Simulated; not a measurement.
The numbers below are computed, except where a source is named.
All-electron atom: Cu IV in [Ar] 3d8. Code: a radial shooting solver on a logarithmic mesh with Libxc functionals. Model: non-relativistic Kohn-Sham, OLYP, spin-polarised, spherical densities, point nucleus; open shells are filled with parallel spins first.

Normalised radial functions P(r) = r R(r), r in bohr:

| r | 2p down | 3s up | 3d down |
|---|---|---|---|
| 0.0022 | 0.0033 | 0.0748 | 0.0000 |
| 0.002797 | 0.0053 | 0.0934 | 0.0000 |
| 0.003556 | 0.0085 | 0.1161 | 0.0000 |
| 0.004485 | 0.0134 | 0.1424 | 0.0000 |
| 0.005701 | 0.0213 | 0.1746 | 0.0000 |
| 0.007247 | 0.0336 | 0.2117 | 0.0001 |
| 0.009213 | 0.0528 | 0.2532 | 0.0002 |
| 0.01171 | 0.0824 | 0.2975 | 0.0004 |
| 0.01489 | 0.1272 | 0.3413 | 0.0008 |
| 0.01893 | 0.1941 | 0.3788 | 0.0016 |
| 0.02406 | 0.2917 | 0.4015 | 0.0031 |
| 0.03035 | 0.4248 | 0.3982 | 0.0058 |
| 0.03858 | 0.6121 | 0.3544 | 0.0110 |
| 0.04904 | 0.8563 | 0.2553 | 0.0207 |
| 0.06234 | 1.1545 | 0.0915 | 0.0378 |
| 0.07925 | 1.4872 | -0.1322 | 0.0673 |
| 0.1007 | 1.8108 | -0.3865 | 0.1159 |
| 0.1281 | 2.0558 | -0.6089 | 0.1916 |
| 0.1628 | 2.1408 | -0.7090 | 0.3021 |
| 0.2053 | 2.0128 | -0.6038 | 0.4447 |
| 0.261 | 1.6611 | -0.2449 | 0.6218 |
| 0.3318 | 1.1686 | 0.3088 | 0.8071 |
| 0.4218 | 0.6777 | 0.8839 | 0.9655 |
| 0.5363 | 0.3100 | 1.2596 | 1.0536 |
| 0.6817 | 0.1059 | 1.2978 | 1.0416 |
| 0.8667 | 0.0253 | 1.0361 | 0.9301 |
| 1.102 | 0.0039 | 0.6472 | 0.7468 |
| 1.389 | 0.0004 | 0.3190 | 0.5409 |
| 1.766 | 0.0000 | 0.1138 | 0.3420 |
| 2.245 | 0.0000 | 0.0284 | 0.1864 |
| 2.854 | 0.0000 | 0.0046 | 0.0825 |

2p down: eigenvalue -959.72 eV, 0 radial nodes, <r> = 0.208 bohr, 90 % of the charge inside 0.339 bohr. 3s up: eigenvalue -158.58 eV, 2 radial nodes at r = 0.0692, 0.292 bohr, <r> = 0.714 bohr, 90 % of the charge inside 1.07 bohr. 3d down: eigenvalue -48.026 eV, 0 radial nodes, <r> = 0.858 bohr, 90 % of the charge inside 1.46 bohr.

The calculation behind this took 0.13 s of wall time on one thread (processor not recorded).
